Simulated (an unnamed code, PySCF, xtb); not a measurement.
Gas-phase reaction R1 → P1 + P2, each structure at its B3LYP-D3(BJ)/def2-TZVP stationary point, reached from a drawn start (curvature not checked).
R1, FH5OSi (SMILES F[SiH3].O) (charge 0, multiplicity 1):
```xyz
8

Si    -0.01990    -0.05615     1.08071
F      0.08057    -0.12479     2.69350
H      1.37379    -0.03933     0.59333
H     -0.73947     1.19224     0.77034
H     -0.74750    -1.26822     0.66482
O     -0.25680     0.06900    -1.66189
H      0.11399     0.87945    -2.02764
H      0.19531    -0.65220    -2.11306
```
P1: HF (SMILES F), charge 0, multiplicity 1.
P2: H4OSi (SMILES O[SiH3]), charge 0, multiplicity 1.

```
level                                                                 reaction energy (kcal/mol)  minus MP2/CBS(aug-cc-pV(T+d)Z, aug-cc-pV(Q+d)Z) + ΔCCSD(T)/aug-cc-pV(T+d)Z
--------------------------------------------------------------------  --------------------------  --------------------------------------------------------------------------
GFN1-xTB                                                                                   22.06                                                                        7.10
BLYP/def2-TZVPPD                                                                           13.49                                                                       -1.47
BLYP-D4/def2-TZVPPD                                                                        14.55                                                                       -0.41
revPBE-D3(BJ)/def2-TZVPPD                                                                  13.54                                                                       -1.42
r2SCAN/def2-TZVPPD                                                                         15.23                                                                        0.28
r2SCAN-D3(BJ)/def2-TZVPPD                                                                  15.44                                                                        0.48
B97M-V/def2-TZVPPD                                                                         15.62                                                                        0.66
B3LYP/def2-TZVPPD                                                                          13.96                                                                       -1.00
B3LYP-D3(BJ)/def2-TZVPPD                                                                   14.95                                                                        0.00
B3LYP-D4/def2-TZVPPD                                                                       14.76                                                                       -0.20
PBE0/def2-TZVPPD                                                                           13.89                                                                       -1.06
BHLYP-D4/def2-TZVPPD                                                                       15.28                                                                        0.32
B2PLYP-D4/def2-TZVPPD                                                                      14.71                                                                       -0.24
MP2/aug-cc-pV(T+d)Z                                                                        14.71                                                                       -0.25
MP2/CBS(aug-cc-pV(T+d)Z, aug-cc-pV(Q+d)Z)                                                  14.57                                                                       -0.39
SCS-MP2/aug-cc-pV(T+d)Z                                                                    14.69                                                                       -0.27
SCS-MP2/aug-cc-pV(Q+d)Z                                                                    14.60                                                                       -0.36
CCSD/aug-cc-pV(D+d)Z                                                                       16.06                                                                        1.10
CCSD/aug-cc-pV(T+d)Z                                                                       14.90                                                                       -0.06
MP2/CBS(aug-cc-pV(T+d)Z, aug-cc-pV(Q+d)Z) + ΔCCSD(T)/aug-cc-pV(T+d)Z                       14.96                                                                        0.00
```

 The comparison column counts from a level with limits of its own.

P less R. No zero-point or thermal terms. One arrangement of each flexible species, with no search for the lowest. No counterpoise correction.

Frozen-core correlation throughout. CBS(a, b) extrapolates the correlation energy as X⁻³ and adds the Hartree–Fock energy of set b.

Run with the unnamed code; PySCF for the D3/D4 terms; xtb for the GFN methods. Each number belongs to the level named beside it.
